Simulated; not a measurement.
Reactions of C2H8AlB, SMILES `B[CH2][AlH][CH3]`.

Calculated with an electronic-structure code (gas phase, PBE0-D4/def2-TZVP geometries, no zero-point term in ΔE). CCSD(T)/CBS adds triple-zeta CCSD(T) − MP2 to the extrapolated MP2 energy (def2 sets, frozen cores). This one scheme is used for every species. Functionals use def2-TZVPP. Open shells (•) are unrestricted, without spin–orbit coupling. One conformer a species, not always the lowest.

```tsv
reaction	CCSD(T)/CBS(def2) (kJ/mol)
`B[CH2][AlH][CH3]` + `NC[SiH3]` → `[CH3][AlH][NH]C[SiH3]` + `BC`	-61
`B[CH2][AlH][CH3]` + `BS` → `BCBS` + `[CH3][AlH2]`	?
`B[CH2][AlH][CH3]` + `OBF` → `BOBF` + `[CH3][AlH][CH3]`	?
`B[CH2][AlH][CH3]` → `C[B](C)[AlH2]`	71
`B[CH2][AlH][CH3]` + `N=C(O)C[SiH2]Cl` → `[CH3][AlH][C](=N)O` + `BCC[SiH2]Cl`	74
`B[CH2][AlH][CH3]` → `[BH2]`• + `[CH2][AlH][CH3]`•	476
`B[CH2][AlH][CH3]` + CH₃SH → `[CH3][AlH][S]C` + `BC`	-77
`B[CH2][AlH][CH3]` + `C[SiH2]N` → `[CH3][AlH][NH][SiH2]C` + `BC`	?
`B[CH2][AlH][CH3]` → `CC[BH][AlH2]`	123
`B[CH2][AlH][CH3]` → `B[CH2][AlH2]` + `[CH2]` (triplet)	482
```

Question: Fill in the missing values. (Best estimate.)

Answer: Computed: `B[CH2][AlH][CH3]` + `BS` → `BCBS` + `[CH3][AlH2]`: +25.6 kJ/mol; `B[CH2][AlH][CH3]` + `OBF` → `BOBF` + `[CH3][AlH][CH3]`: -69.5 kJ/mol; `B[CH2][AlH][CH3]` + `C[SiH2]N` → `[CH3][AlH][NH][SiH2]C` + `BC`: -72.6 kJ/mol.

Largest T1 diagnostic: 0.015, for `BS`.

Wall times of runs on species here (3 to 15 atoms): PBE0-D4/def2-TZVPP single point (23 runs), 0.35 to 9.6 s each on 2 to 4 threads, plus one NVIDIA H100 GPU for one of the runs; PBE0-D4/def2-TZVP vibrational analysis (21 runs), 1.7 s to 8.7 min each on 2 to 4 threads. They ran on various AMD EPYC, Arm Neoverse and Intel Xeon processors (where recorded). Some hosts and some GPUs were shared, so the times are rough. The program was a development build.
